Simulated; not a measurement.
Input (BHLYP/def2-TZVPD):

Input:
```yaml
crystal:
  periodic: [false, false, false]
  atoms:
    - {symbol: O, position_ang: [-0.35430591, 1.36020506, 0.13305980]}
    - {symbol: S, position_ang: [-0.23161050, -0.04337790, -0.35678804]}
    - {symbol: O, position_ang: [-0.87606018, -1.00492282, 0.56807944]}
    - {symbol: O, position_ang: [1.48814623, -0.30474803, -0.07230899]}
    - {symbol: H, position_ang: [1.64352704, 0.28977270, 0.67796676]}
basis:
  gaussian:
    orbitals: def2-TZVPD
hamiltonian:
  xc: {name: BHLYP}
total_charge: -1
output: {forces: true}
```

End of the output:

```
WARN dft: RAYON_NUM_THREADS=1 ignored (pool sized by the plan → 1); use --threads N
Functional definition: BHLYP
integrals: 0.09 GiB planned
1017 factors; their error is unknown
mean field: 0.80 GiB planned
mean field evaluation 1: about -16989.3059 eV, gradient 5.2e1 eV
mean field evaluation 2: about -16986.1208 eV, gradient 7.0e1 eV
mean field evaluation 4: about -16993.8098 eV, gradient 2.8e0 eV
mean field evaluation 8: about -16993.8245 eV, gradient 4.9e-2 eV
mean field evaluation 16: about -16993.9295 eV, gradient 1.1e-4 eV
mean field -16993.92948202 eV, -624.5153895650 hartree, gradient 3.0e-5 eV, S^2 0.000000; 0 other end points of the search recorded, 0 dependent functions left out
the calculation of the forces begins
reference -16993.92964374 eV, -624.5153955084 hartree; 21, 21 occupied and 154, 154 virtual orbitals, 1017 factors
Total energy: -16993.92964374 eV, -624.5153955084 hartree
Atom 0 at    -0.354306     1.360205     0.133060 Å, force     0.119829    -1.214747    -0.409209 eV/Å
Atom 1 at    -0.231610    -0.043378    -0.356788 Å, force     0.243629     0.217432     1.318871 eV/Å
Atom 2 at    -0.876060    -1.004923     0.568079 Å, force     0.577825     0.826498    -0.806736 eV/Å
Atom 3 at     1.488146    -0.304748    -0.072309 Å, force    -0.928424     0.551864     0.395279 eV/Å
Atom 4 at     1.643527     0.289773     0.677967 Å, force    -0.012859    -0.381047    -0.498205 eV/Å
Dipole moment:     0.236207     0.048505    -0.137074 e Å
```
